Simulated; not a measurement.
The gradient vanishes at this geometry of [GeBr2]+.

```xyz
3

Ge    -0.0018    -0.0004     0.7259
Br     1.0899    -1.6167    -0.3612
Br    -1.0880     1.6172    -0.3646
```
Charge +1, spin multiplicity 2.

### Question
A frequency calculation with PBE0/def2-TZVP, unrestricted as run follows. What does it show?

### Answer
Minimum. Modes (cm⁻¹): 90, 286, 362. No other multiplicity that converged ends lower. At this point <S²> = 0.76.
